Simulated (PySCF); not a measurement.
Structure elucidation problem

An unknown has the formula C₇H₁₄. Its calculated NMR data are:

¹H NMR (400 MHz, computed): δ 5.51 (q, 1H), 1.95 (t, 2H), 1.82 (s, 3H), 1.73 (d, 3H), 1.33 (m, 2H), 1.04 (t, 3H).

¹³C{¹H} NMR (computed): δ 144.0, 126.7, 38.2, 28.1, 27.3, 17.4, 16.8.

Theory: shieldings: GIAO PBE0/pcSseg-1, structure optimised with GFN2-xTB, in PySCF (equivalent nuclei averaged, no relativistic terms, isolated molecule, one conformer).

δ = σ(ref) − σ, references computed at the same level: ¹H (σ = 31.72 ppm), ¹³C (σ = 186.93 ppm) against TMS.

**Question.** Which of these isomers gave the spectra?
A. CCCC=C(C)C
B. C/C=C(/C)CCC
C. CC(C)=CC(C)C
D. CC(C)C1CCC1
E. CC1CCCCC1

**Answer.** B. 

- The formula gives 1 degree of unsaturation (no ring in the answer).
- 7 carbon signals for 7 carbons: no two carbons are equivalent.
- Carbon types of the structure: 1 × C, 1 × CH, 2 × CH2, 3 × CH3, which accounts for all hydrogens.
- δC 144.0: fully substituted alkene carbon; as expected for a trigonal carbon in a double bond.
- δC 126.7: alkene CH; as expected for a trigonal carbon in a double bond.
- δC 17.4: methyl carbon; saturated and bonded to C and H only.
- δH 5.51: hydrogen on an alkene CH; olefinic region.
- δH 1.04: hydrogen on a methyl carbon; far from electronegative atoms and π systems.

The others: CC(C)=CC(C)C would give 6 carbon signals, not 7; CC1CCCCC1 would give 5 carbon signals, not 7; CCCC=C(C)C has carbons computed at 140.3, 133.2, 33.9, 30.2, 26.2, 19.7, 14.3; CC(C)C1CCC1 would give 5 carbon signals, not 7.

Shifts are as computed. Against solution values, carbons near 30 ppm lie about +3 ppm off and those near 130 ppm about +5 ppm. Of 1211 compounds with measured shifts, 218 miss one by over three times the rms of a fit or turn the order of signals round; such compounds aren't used in these exercises. No couplings were computed; multiplicities are counted from neighbouring protons, with m where these are inequivalent, close in shift, in a saturated or five-membered ring or joined by F or P, and br s for small geminal =CH2 splittings.

Timing: 5 timed runs behind this (PBE0/pcSseg-1 NMR shielding; inputs of 21 atoms) needed 26 to 65 s of wall time each (median 30 s), on one thread of Arm Neoverse N1 (where recorded). Some hosts were shared with other jobs.
